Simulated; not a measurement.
The gradient vanishes at this geometry of Sn2H2 (point group C2v).

```xyz
4

Sn    -0.8951     0.0000    -1.5592
Sn    -0.8951     0.0000     1.5592
H      0.8951     0.0000    -1.6291
H      0.8951     0.0000     1.6291
```
Charge 0, spin multiplicity 1.

**Question.** Minimum or saddle, according to PBE-D3(BJ)/def2-TZVP with def2 ECPs, restricted?

**Answer.** First-order saddle, 404i cm⁻¹. Modes (cm⁻¹): 404i, 126, 383, 466, 1641, 1661. The lowest imaginary mode moves mainly H4, H3. Stepping along it and relaxing lowers the energy by 31.5 kcal/mol: the atoms rearrange to a network that is three-dimensional, 5 bonds (2 H with 2 neighbours, 2 Sn with 3 neighbours), and the point group is then C2v (minimum). The finite-difference Hessian keeps the D3 coordination weights fixed. Spin–orbit coupling is left out, which matters for heavy atoms.
